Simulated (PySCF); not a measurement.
This PySCF input asks for the NMR shieldings of SMILES Nc1cccc([Se-])c1, [C$_{6}$H$_{6}$NSe]-; the geometry comes from GFN2-xTB.

```python
import basis_set_exchange as bse
import numpy as np
from pyscf import gto, dft
from pyscf.prop import nmr

atoms = """
N     2.305762    0.291038   -0.319408
C     0.927321    0.080814   -0.132177
C     0.420308   -1.213072   -0.057484
C    -0.946753   -1.403494    0.064464
C    -1.808657   -0.329123    0.120745
C    -1.308606    0.968171    0.049359
Se   -2.467428    2.448565    0.150385
C     0.059653    1.160637   -0.078678
H     2.603158    1.212581   -0.029531
H     2.882097   -0.435487    0.083370
H     1.096928   -2.059216   -0.091856
H    -1.339533   -2.412506    0.123263
H    -2.873142   -0.477896    0.226725
H     0.448212    2.168515   -0.131344
"""
names = dict.fromkeys(["N", "C", "Se", "H"], "pcSseg-1")
basis = {el: gto.basis.parse(bse.get_basis(n, elements=[el], fmt="nwchem")) for el, n in names.items()}
mol = gto.M(atom=atoms, basis=basis, charge=-1, verbose=0)
mf = dft.RKS(mol, xc="PBE0")
mf.grids.level = 2
mf.grids.alignment = dft.numint.BLKSIZE   # the property module wants whole blocks of grid points
mf.conv_tol = 1e-9
mf.kernel()

calc = nmr.RKS(mf)   # GIAO
C = mf.mo_coeff
Co = C[:, mf.mo_occ > 0]
resp = mf.gen_response(singlet=True, hermi=2)
def vind(x):   # induced exchange potential for any number of trial vectors
    d = np.einsum("pi,xij,qj->xpq", C, 2 * x.reshape(-1, C.shape[1], Co.shape[1]), Co, optimize=True)
    return np.einsum("xpq,pi,qj->xij", resp(d - d.transpose(0, 2, 1)), C, Co, optimize=True).ravel()
mo1, _ = nmr.rhf.solve_mo1(calc, with_cphf=vind)
sigma = calc.kernel(mo1)
for i, s in enumerate(sigma):   # ppm
    print("%2d %-2s %9.2f" % (i, mol.atom_pure_symbol(i), np.trace(s) / 3))
```

Problem. Give the expected output.

Solution. 
```
 0 N     197.30
 1 C      40.32
 2 C      86.70
 3 C      59.87
 4 C      55.68
 5 C       3.39
 6 Se   1473.77
 7 C      63.10
 8 H      29.40
 9 H      29.67
10 H      26.47
11 H      25.61
12 H      24.51
13 H      24.36
```

These numbers come from an equivalent density-fitted implementation of the same equations, which agrees with the script to about 0.01 ppm for H and up to a few tenths of a ppm for heavy atoms, so last digits may differ.

Relativistic effects, spin–orbit coupling among them, are left out; they matter for Se and for the light atoms bonded to it.

Size and cost of the density-fitted run: 190 basis functions, 24 s wall time on 1 thread of an Intel Xeon 6975P-C, shared host; peak memory 0.88 GiB.
